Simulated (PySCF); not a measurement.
C4H16CuN4, charge +2, doublet, at a GFN2-xTB geometry (such geometries of metal compounds can be far from the true shape). Base run: DF-B3LYP/6-31G in PySCF.

PySCF was given this input:
```python
from pyscf import gto, scf, dft

mol = gto.Mole()
mol.atom = '''
    Cu    0.00000000   -0.00000000   -0.00000000
    C     0.50924227    2.82251707    0.31848481
    C     1.75678233    2.26313967   -0.34536581
    N     1.88318899    0.85075420    0.06750223
    N    -0.62703332    1.96844581   -0.08240354
    H     0.35017150    3.86557784    0.02853921
    H     0.60718824    2.78206317    1.40574021
    H     2.63982099    2.84488570   -0.06400837
    H     1.65693386    2.29932378   -1.43259865
    H     2.19234726    0.81236032    1.04071425
    H     2.60239690    0.39202038   -0.49142067
    H    -0.86614233    2.16405180   -1.05644653
    H    -1.44685370    2.20137426    0.47771289
    C    -1.75573471   -2.26714323   -0.32375933
    C    -0.51028989   -2.81851352    0.35064033
    N     0.62725138   -1.96927918   -0.05687932
    N    -1.88340706   -0.84992084    0.07178062
    H    -2.63966092   -2.84549740   -0.03822717
    H    -1.65248308   -2.31633277   -1.41016337
    H    -0.35033156   -3.86496613    0.07369633
    H    -0.61163902   -2.76505418    1.43702180
    H     0.86940547   -2.17652214   -1.02775847
    H     1.44530955   -2.19547320    0.50854851
    H    -2.19561041   -0.79988998    1.04349074
    H    -2.60085275   -0.39792144   -0.49484073
'''
mol.basis = '6-31g'
mol.charge = 2
mol.spin = 1
mol.verbose = 4
mol.build()

mf = dft.UKS(mol)
mf.xc = 'b3lyp'
mf = mf.density_fit(auxbasis='def2-universal-jkfit')
mf.kernel()
mf.analyze()
```

The base run was repeated with changes; each row names its change, and settings that it needs were set with it.

| change | ΔE vs base (kcal/mol) | <S^2> | SCF cycles | outcome |
|---|---|---|---|---|
| base | 0.000 | 0.752 | 11 | converged |
| charge = 3; multiplicity = 3 | 424.5 | 2.006 | 21 | converged |
| charge = 2; multiplicity = 4; reference = restricted open-shell | - | - | 50 | not converged |
| charge = 1; multiplicity = 1 | -181.8 | 0.000 | 10 | converged |
| charge = 3; multiplicity = 1 | 384.3 | 0.000 | 13 | converged |
| charge = 2; multiplicity = 6 | 323.1 | 8.758 | 28 | converged |
| charge = 4; multiplicity = 2 | 928.2 | 0.791 | 24 | converged |
| reference = restricted open-shell | 0.456 | 0.750 | 13 | converged |
| charge = 2; multiplicity = 6; reference = restricted open-shell | - | - | 50 | not converged |
| charge = 2; multiplicity = 4 | 170.6 | 3.755 | 40 | converged |

Open shells are given as the SCF converged; they aren't shown to be the lowest states, and a large step between rows can be another state.

All states are at the same geometry, so the differences are vertical. Another spin state of an ion may lie lower. Anions depend strongly on diffuse functions, and one that lies above the neutral species isn't bound at this level. A row whose <S^2> is well above S(S+1) is a mixture of spin states.
